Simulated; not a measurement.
Values are calculated unless marked as measured or tabulated.
Question: Ionisation of Ra, [Rn] 7s2, to Ra+, [Rn] 7s1, under several functionals. Dirac Kohn-Sham, spin-unpolarised, spherical densities, finite nucleus; a radial shooting solver on a logarithmic mesh with Libxc functionals. The NIST Atomic Spectra Database gives 5.278 eV (measured). Rank these functionals by the error of their Delta-SCF ionisation energy: XLYP; PBE; exchange-only PBE; Wu-Cohen GGA.

Answer: From best to worst: XLYP 5.371 eV (+0.093); PBE 5.439 eV (+0.160); Wu-Cohen GGA 5.444 eV (+0.166); exchange-only PBE 4.886 eV (-0.392). Spin polarisation and multiplet splitting are left out, so open shells lie too high by an amount that depends on their filling.

Beside tabulated values, note that spin-unpolarised runs miss the spin-polarisation part of the exchange energy of open shells.

Run times: 8 timed runs behind this needed 0.22 to 0.24 s of wall time each (median 0.23 s), on one thread (processor not recorded).
